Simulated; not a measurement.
Results of a calculation; reference values are marked as such.
Neutral hassium inside a hard spherical wall (all orbitals vanish at R), configuration held at [Rn] 5f14 6d6 7s2 and not refilled when levels cross. Level of theory: scalar-relativistic Kohn-Sham, PBE, spin-unpolarised, spherical densities, point nucleus (a radial shooting solver on a logarithmic mesh with Libxc functionals). Eigenvalues in eV, with the zero of energy where the potential of the charges vanishes at infinity; a dash marks a level that is unbound or too diffuse for the functional's potential to be trusted. A positive occupied level is held by the wall or, in an anion where self-interaction has pushed it up, behind a barrier. The pressure on the wall is -dE/dV.

| R (bohr) | E (hartree) | kinetic (hartree) | e(6p) | e(5f) | e(7s) | e(6d) | e(7p, empty) | e(7d, empty) | pressure (GPa) |
|---|---|---|---|---|---|---|---|---|---|
| free | -42624.9658 | 55473.804 | -47.097 | -42.884 | -7.777 | -5.122 | -1.079 | - | 0 |
| 20 | -42624.9658 | 55473.804 | -47.097 | -42.884 | -7.777 | -5.122 | -1.078 | - | < 0.0001 |
| 12 | -42624.9658 | 55473.804 | -47.095 | -42.883 | -7.776 | -5.121 | -1.037 | 2.050 | 0.000200 |
| 10 | -42624.9657 | 55473.806 | -47.084 | -42.871 | -7.767 | -5.111 | -0.930 | 2.959 | 0.00435 |
| 8 | -42624.9637 | 55473.826 | -46.974 | -42.758 | -7.682 | -5.014 | -0.513 | 4.997 | 0.104 |
| 6 | -42624.9334 | 55474.061 | -46.095 | -41.842 | -6.939 | -4.239 | 1.409 | 10.753 | 2.92 |
| 5 | -42624.8339 | 55474.679 | -44.383 | -40.019 | -5.298 | -2.692 | 4.696 | 18.141 | 17.6 |
| 4 | -42624.3963 | 55476.923 | -40.016 | -35.214 | -0.092 | 1.578 | 13.943 | 35.189 | 126 |
| 3.5 | -42623.7253 | 55480.008 | -35.763 | -30.375 | 6.357 | 6.238 | 24.694 | 52.487 | 380 |
| 2 | -42602.3510 | 55567.628 | 18.871 | 26.661 | 135.40 | 79.903 | 202.23 | 278.23 | 32300 |
| 1.5 | -42536.3496 | 55809.926 | 135.13 | 114.35 | 408.37 | 233.58 | 530.78 | 648.76 | 282000 |

Timing: 11 timed runs behind this took 0.21 to 0.25 s of wall time each (median 0.23 s), on one thread (processor not recorded).
